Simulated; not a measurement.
The numbers below are computed, except where a source is named.
At62+, configuration [Ar] 3d5. Level of theory: scalar-relativistic Kohn-Sham, PBEsol, spin-polarised, spherical densities, finite nucleus; open shells are filled with parallel spins first (spin-orbit coupling, left out, can overturn this in heavy ions); Fermi nuclear charge, rms radius 5.5391 fm (a radial shooting solver on a logarithmic mesh with Libxc functionals).

Unscreened Slater integrals over Kohn-Sham orbitals (eV). They are taken over the spin-up orbitals.

| integral | value |
|---|---|
| F0(3d,3d) | 172.34 |
| F2(3d,3d) | 89.065 |
| F4(3d,3d) | 57.613 |
| F0(3d,3p) | 160.16 |
| F2(3d,3p) | 76.846 |
| G1(3d,3p) | 81.819 |
| G3(3d,3p) | 54.859 |
| F0(3d,3s) | 160.41 |
| G2(3d,3s) | 65.250 |
| F0(3d,2p) | 218.18 |
| F2(3d,2p) | 66.010 |
| G1(3d,2p) | 62.158 |
| G3(3d,2p) | 35.789 |
| F0(3p,3p) | 153.24 |
| F2(3p,3p) | 76.434 |
| F0(3p,3s) | 153.15 |
| G1(3p,3s) | 99.764 |
| F0(3p,2p) | 203.45 |
| F2(3p,2p) | 51.775 |
| G0(3p,2p) | 20.894 |
| G2(3p,2p) | 23.028 |
| F0(3s,3s) | 153.42 |
| F0(3s,2p) | 200.67 |
| G1(3s,2p) | 20.894 |
| F0(2p,2p) | 424.11 |
| F2(2p,2p) | 199.67 |

Derived for the open shells (J is the average intra-shell exchange parameter used in DFT+U). 3d: Racah B = F2/49 - 5 F4/441 = 1.164 eV, C = 35 F4/441 = 4.572 eV, C/B = 3.93, F4/F2 = 0.647, J = (F2 + F4)/14 = 10.48 eV.

Run time: the calculation behind this took 0.17 s of wall time on one thread (processor not recorded).
